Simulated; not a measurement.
Computed with an electronic-structure code on PBE0-D4/def2-TZVP structures; ΔE is electronic, products minus reactants. CCSD(T)/CBS is the MP2 limit (def2-TZVPP, def2-QZVPP) plus CCSD(T) − MP2 in def2-TZVPP, frozen cores. This one scheme is used for every species. DFT in def2-TZVPP. B3LYP here is the variant with VWN-RPA as its local correlation; programs differ in this. Each species was taken in one conformer, which may not be the lowest.

Reaction (substitution at a C–Si bond): `N=C(F)[SiH3]` + H₂S → `N=C(F)S` + SiH₄

`N=C(F)[SiH3]`:

Cartesian coordinates in Å:
```
N -0.674 -1.320 1.173
C 0.159 -0.472 0.794
F 1.248 -0.292 1.569
Si 0.181 0.660 -0.732
H -1.453 -1.380 0.523
H 1.390 0.363 -1.538
H -1.052 0.367 -1.503
H 0.200 2.073 -0.285
```

H₂S:

Cartesian coordinates in Å:
```
S -0.166 0.584 -0.121
H -0.839 -0.572 -0.023
H 1.005 -0.012 0.144
```

`N=C(F)S`:

Cartesian coordinates in Å:
```
N 0.947 0.337 0.757
C -0.103 0.541 0.124
F -0.666 1.747 0.178
S -1.117 -0.459 -0.915
H 1.300 -0.607 0.656
H -0.360 -1.560 -0.800
```

SiH₄:

```xyz
5

Si    0.000    0.000    0.000
H     0.675   -0.363   -1.271
H     0.295    1.417    0.329
H     0.496   -0.875    1.092
H    -1.466   -0.178   -0.150
```

| level | ΔE (kJ/mol) | difference from CCSD(T)/CBS |
| --- | --- | --- |
| LDA (SPW92) | 13.7 | -16.0 |
| PBE-D4 | 17.5 | -12.2 |
| revPBE-D4 | 15.4 | -14.3 |
| BLYP-D4 | 20.5 | -9.2 |
| r2SCAN-D4 | 17.6 | -12.1 |
| B97M-V | 16.8 | -12.9 |
| PBE0-D4 | 20.2 | -9.5 |
| B3LYP-D4 | 22.9 | -6.8 |
| r2SCANh-D4 | 18.8 | -10.9 |
| r2SCAN0-D4 | 20.2 | -9.5 |
| BHLYP-D4 | 26.2 | -3.5 |
| CAM-B3LYP-D4 | 25.6 | -4.1 |
| ωB97X-V | 25.0 | -4.7 |
| ωB97M-V | 26.7 | -3.0 |
| PBE-QIDH | 22.2 | -7.5 |
| PBE | 17.5 | -12.2 |
| revPBE | 18.3 | -11.4 |
| BLYP | 21.3 | -8.4 |
| r2SCAN | 17.5 | -12.2 |
| PBE0 | 20.1 | -9.6 |
| B3LYP | 23.1 | -6.6 |
| r2SCANh | 18.6 | -11.1 |
| r2SCAN0 | 20.1 | -9.6 |
| BHLYP | 25.8 | -3.9 |
| CAM-B3LYP | 25.4 | -4.3 |
| LC-ωPBE | 25.2 | -4.5 |
| RPA@PBE/def2-TZVPP | 27.0 | -2.7 |
| MP2/def2-SVP | 17.6 | -12.1 |
| CCSD/def2-SVP | 23.2 | -6.5 |
| HF/def2-TZVPP | 28.9 | -0.8 |
| MP2/def2-TZVPP | 23.6 | -6.1 |
| SCS-MP2/def2-TZVPP | 25.0 | -4.7 |
| CCSD/def2-TZVPP | 29.6 | -0.1 |
| CCSD(T)/def2-TZVPP | 27.5 | -2.2 |
| HF/def2-QZVPP | 29.8 | 0.1 |
| MP2/def2-QZVPP | 25.2 | -4.5 |
| SCS-MP2/def2-QZVPP | 26.8 | -2.9 |
| HF/CBS(def2) | 29.9 | 0.2 |
| MP2/CBS(def2) | 25.8 | -3.9 |
| CCSD/CBS(def2) | 31.8 | 2.1 |
| CCSD(T)/CBS | 29.7 | 0 |

Largest T1 diagnostic among the species: 0.014.

From BLYP to BHLYP (50 % exact exchange), in def2-TZVPP and without D4, ΔE moves by +4.5 kJ/mol. Leaving LDA and LC-ωPBE aside and taking each functional with its dispersion term where it has one, the values spread over 11.4 kJ/mol, from revPBE-D4 to ωB97M-V. LDA lies −3.8 kJ/mol from PBE without D4. At CCSD(T), def2-SVP lies −8.7 kJ/mol from the extrapolated value and def2-TZVPP −2.2 kJ/mol.

CCSD(T)/CBS has its own doubt, a few kJ/mol and more with outer-core shells, so smaller differences from it don't rank the levels.

Wall times of runs on species here (3 to 8 atoms): CCSD(T)/def2-SVP single point (4 runs), 0.15 to 1.9 s each; CAM-B3LYP-D4/def2-TZVPP single point (4 runs), 0.25 to 2.4 s each; r2SCANh-D4/def2-TZVPP single point (4 runs), 0.4 to 3.9 s each; BHLYP-D4/def2-TZVPP single point (4 runs), 0.5 to 75 s each; CCSD(T)/def2-TZVPP single point (4 runs), 0.3 to 46 s each; PBE0-D4/def2-TZVP vibrational analysis (4 runs), 2.9 to 77 s each. They ran on 2 threads of Arm Neoverse V2 (where recorded). Some hosts were shared, so the times are rough. The program was a development build.
